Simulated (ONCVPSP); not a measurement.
**How hard is this In (Z = 49) ONCV potential?**

```
Element                 : indium
Generator               : ONCVPSP 4.0.1
Type                    : optimised norm-conserving Vanderbilt (ONCV)
Functional              : BLYP
Relativity              : scalar-relativistic
Frozen core             : [Kr]
Valence charge          : 13
Reference configuration : 4d10 5s2 5p1
Partial waves           : 5s: rc 2.20 bohr, ncon 3, nbas 6, qcut 2.5 1/bohr, 2 projectors, debl 2.7 Ha; 5p: rc 3.00 bohr, ncon 4, nbas 8, qcut 2.7 1/bohr, 1 projector; 4d: rc 1.55 bohr, ncon 4, nbas 9, qcut 10.6 1/bohr, 2 projectors, debl 1.9 Ha
Local potential         : polynomial inside 1.40 bohr (lpopt 5, dvloc0 0 Ha)
Core correction         : none
```

Question: For each optimised wave give the share of its norm inside rc, the residual kinetic energy above qcut (Ha) and the cutoffs (Ha) for errors of 10, 1, 0.1 and 0.01 mHa per electron.

Answer:

| wave | norm inside rc | residual KE | 10 mHa | 1 mHa | 0.1 mHa | 0.01 mHa |
| --- | --- | --- | --- | --- | --- | --- |
| 5s | 0.376 | 7.7e-03 | 2.8 | 14.3 | 23.9 | 50.0 |
| s projector 2 | 0.129 | 2.2e-01 | 10.4 | 23.0 | 27.6 | 40.0 |
| 5p | 0.368 | 2.0e-04 | 0.9 | 1.7 | 6.5 | 21.1 |
| 4d | 0.800 | 1.0e-07 | 29.8 | 37.1 | 43.4 | 48.3 |
| d projector 2 | 0.054 | 5.8e-08 | 24.5 | 33.4 | 40.9 | 46.5 |

The occupied waves need 37 Ha and 43 Ha for 1 and 0.1 mHa. Note: ghosts flagged at negative energy: p at -3.4 eV, s at -0.20 eV; no localised positive-energy state flagged. A true bound ghost makes a file unfit for plane-wave use. 4 of 4 tests not solved or not reliable.

Timing: the ONCVPSP run behind this took 2.9 s (wall time) on one thread (processor not recorded).
